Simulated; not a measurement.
`CCC(C)Br` + `[SiH3][SeH]` → `C[Se][SiH3]` + `CCCBr`  (substitution at a C–C bond)

Computed with an electronic-structure code on PBE0-D4/def2-TZVP structures; ΔE is electronic, products minus reactants. CCSD(T)/CBS adds triple-zeta CCSD(T) − MP2 to the extrapolated MP2 energy (def2 sets, frozen cores). Functionals use def2-TZVPP. For Br, Se outer-core shells are correlated without core-valence functions, which leaves a few kJ/mol of doubt a bond. Scalar relativity is left out up to krypton. One conformer a species, not always the lowest.

(1) Is it downhill or uphill in electronic energy at CCSD(T)/CBS, and by how much? (An estimate is asked.)

(2) What do these levels give: B2PLYP, PBE, r2SCAN, PBE0, HF/def2-TZVPP, CCSD/def2-TZVPP? (Best estimate.)

Largest T1 diagnostic among the species: 0.009.

Answers

(1) Computed: Uphill: ΔE = +18.4 kJ/mol.

(2) The program gave: B2PLYP 13.5, PBE 11.9, r2SCAN 16.2, PBE0 14.3, HF/def2-TZVPP 14.1, CCSD/def2-TZVPP 17.4 kJ/mol.

Wall times of runs on species here: PBE0-D4/def2-TZVP vibrational analysis (3 runs), 33 s to 4 min each. They ran on 2 threads of AMD EPYC 7R13 (where recorded), plus one NVIDIA H100 GPU for one of the runs. Some shared hosts and GPUs; development build.
